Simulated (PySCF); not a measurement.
**²⁹Si chemical shifts**

Method: structure optimised with GFN2-xTB, PBE0/pcSseg-1 with gauge-including orbitals, in PySCF (no solvent, averaged over atoms made equivalent by symmetry, fast rotation or ring inversion, single conformer, non-relativistic).

Shieldings were converted by a linear fit to measured shifts: ²⁹Si: δ = 279.94 − 0.822σ (rms 8.9 ppm, 72 shifts, 25.8 ppm with the 6 outliers that the fit left out vs TMS, solution or neat liquid). A few per cent of atoms miss by over 2 rms, more outside the fitted compound classes.

Give the ²⁹Si shifts of `CC(C)[Si@@H]1CC[Si@H](C)O1`, `CC(C)O[Si@H](CCl)O[SiH3]`, `[SiH3][SiH2]Cl`, `[H]/N=C\C(F)(F)[Si@@H]1C[SiH2][SiH2]1`, `CCCCC[SiH3]`, `C=C[Si@H]1[SiH2][Si@H](P)[SiH2]1`, `P[SiH2][SiH2][SiH2]C1CCC1`, `CC(C)[Si@H]([SiH3])C1COC1`.

Results:


| compound | environment | δ (ppm) |
| --- | --- | --- |
| [CH3:1][CH:2]([CH3:3])[Si@@H:4]1[CH2:5][CH2:6][Si@H:7]([CH3:8])[O:9]1 | Si4: silicon bonded to 2 C, O, H, in a 5-membered ring | 7.2 |
| [CH3:1][CH:2]([CH3:3])[Si@@H:4]1[CH2:5][CH2:6][Si@H:7]([CH3:8])[O:9]1 | Si7: silicon bonded to 2 C, O, H, in a 5-membered ring | 3.8 |
| [CH3:1][CH:2]([CH3:3])[O:4][Si@H:5]([CH2:6][Cl:7])[O:8][SiH3:9] | Si9: silicon bonded to O, 3 H | -41.9 |
| [CH3:1][CH:2]([CH3:3])[O:4][Si@H:5]([CH2:6][Cl:7])[O:8][SiH3:9] | Si5: silicon bonded to C, 2 O, H | -43.4 |
| [SiH3:1][SiH2:2][Cl:3] | Si2: silicon bonded to Cl, Si, 2 H | -32.9 |
| [SiH3:1][SiH2:2][Cl:3] | Si1: silicon bonded to Si, 3 H | -100.8 |
| [H]/[N:1]=[CH:2]\[C:3]([F:4])([F:5])[Si@@H:6]1[CH2:7][SiH2:8][SiH2:9]1 | Si6: silicon bonded to 2 C, Si, H, in a 4-membered ring | -12.9 |
| [H]/[N:1]=[CH:2]\[C:3]([F:4])([F:5])[Si@@H:6]1[CH2:7][SiH2:8][SiH2:9]1 | Si8: silicon bonded to C, Si, 2 H, in a 4-membered ring | -53.9 |
| [H]/[N:1]=[CH:2]\[C:3]([F:4])([F:5])[Si@@H:6]1[CH2:7][SiH2:8][SiH2:9]1 | Si9: silicon bonded to 2 Si, 2 H, in a 4-membered ring | -65.5 |
| CCCCC[SiH3] | silicon bonded to C, 3 H | -65.5 |
| [CH2:1]=[CH:2][Si@H:3]1[SiH2:4][Si@H:5]([PH2:6])[SiH2:7]1 | Si3: silicon bonded to C, 2 Si, H, in a 4-membered ring | -43.0 |
| [CH2:1]=[CH:2][Si@H:3]1[SiH2:4][Si@H:5]([PH2:6])[SiH2:7]1 | Si5: silicon bonded to P, 2 Si, H, in a 4-membered ring | -66.3 |
| [CH2:1]=[CH:2][Si@H:3]1[SiH2:4][Si@H:5]([PH2:6])[SiH2:7]1 | Si4/7: silicon bonded to 2 Si, 2 H, in a 4-membered ring (×2) | -71.3 |
| [PH2:1][SiH2:2][SiH2:3][SiH2:4][CH:5]1[CH2:6][CH2:7][CH2:8]1 | Si4: silicon bonded to C, Si, 2 H | -60.5 |
| [PH2:1][SiH2:2][SiH2:3][SiH2:4][CH:5]1[CH2:6][CH2:7][CH2:8]1 | Si2: silicon bonded to P, Si, 2 H | -81.8 |
| [PH2:1][SiH2:2][SiH2:3][SiH2:4][CH:5]1[CH2:6][CH2:7][CH2:8]1 | Si3: silicon bonded to 2 Si, 2 H | -107.8 |
| [CH3:1][CH:2]([CH3:3])[Si@H:4]([SiH3:5])[CH:6]1[CH2:7][O:8][CH2:9]1 | Si4: silicon bonded to 2 C, Si, H | -34.4 |
| [CH3:1][CH:2]([CH3:3])[Si@H:4]([SiH3:5])[CH:6]1[CH2:7][O:8][CH2:9]1 | Si5: silicon bonded to Si, 3 H | -113.5 |

Run times: 8 timed runs behind this (PBE0/pcSseg-1 NMR shielding; inputs of 8 to 25 atoms) took 5.4 s to 3.2 min of wall time each (median 65 s), on one thread of various AMD EPYC, Arm Neoverse and Intel Xeon processors (where recorded). Some hosts were shared, so the times are rough.
